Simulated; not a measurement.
Reactions of `N=C([SiH3])Cl`.

Computed with an electronic-structure code on PBE0-D4/def2-TZVP structures; ΔE is electronic, products minus reactants. CBS: MP2 limit from def2 TZ/QZ plus the TZ coupled-cluster correction, frozen cores. This one scheme is used for every species, atoms too. Functionals use def2-TZVPP. Open shells (•) are unrestricted, without spin–orbit coupling. Spin–orbit coupling would lower the free atoms: a little for C, Cl, Si. Elements past krypton have def2 core potentials. Bonds to Te are less sure, by a few kJ/mol each and by 10 to 20 or more in all where they break to atoms, as the def2 sets lack core-valence functions. One conformer a species, not always the lowest. Close contacts that the SMILES don't draw, and that count in the energies: H···Al 2.00 Å in `C[SiH]([AlH2])N[SiH3]`.

```
                                                               reaction  PBE-D4 (eV)
              `N=C([SiH3])Cl` + `N[SiH2]S` → `N[SiH2]S[SiH3]` + `N=CCl`        -0.58
                  `N=C([SiH3])Cl` + `CC(C)S` → `CC(C)S[SiH3]` + `N=CCl`        -0.50
                      `N=C([SiH3])Cl` + H₂Te → `N=C([SiH3])[TeH]` + HCl        -0.04
`N=C([SiH3])Cl` + `C[SiH](N)[AlH2]` → `C[SiH]([AlH2])N[SiH3]` + `N=CCl`        -0.66
                           `N=C([SiH3])Cl` → C• + Cl• + 4 H• + N• + Si•        28.30
                  `N=C([SiH3])Cl` + `OC(S)S` → `OC(S)S[SiH3]` + `N=CCl`        -0.52
                           `N=C([SiH3])Cl` + CH₃OH → `COC(=N)Cl` + SiH₄         0.20
                                   `N=C([SiH3])Cl` → `N=CCl` + `[SiH2]`         2.58
                                        `N=C([SiH3])Cl` → `C=N[SiH2]Cl`        -1.59
                              `N=C([SiH3])Cl` + H–F → `N=C(F)Cl` + SiH₄         0.45
```

Q: Give the CCSD(T)/CBS values in the same order. (An estimate is asked.)

A: The calculation gave: -0.59, -0.51, -0.12, -0.70, 27.52, -0.54, 0.29, 2.52, -1.84, 0.66 eV.

Largest T1 diagnostic: 0.014, for `[SiH2]`.

Wall-clock times of runs on species here (2 to 15 atoms): PBE0-D4/def2-TZVPP single point (20 runs), 0.15 to 8.6 s each on 2 to 4 threads, plus one NVIDIA H100 GPU for 2 of the runs; PBE0-D4/def2-TZVP vibrational analysis (14 runs), 0.9 s to 4.1 min each on 2 to 4 threads. They ran on various AMD EPYC, Arm Neoverse and Intel Xeon processors (where recorded). Some hosts and some GPUs were shared with other jobs. The program was a development build.
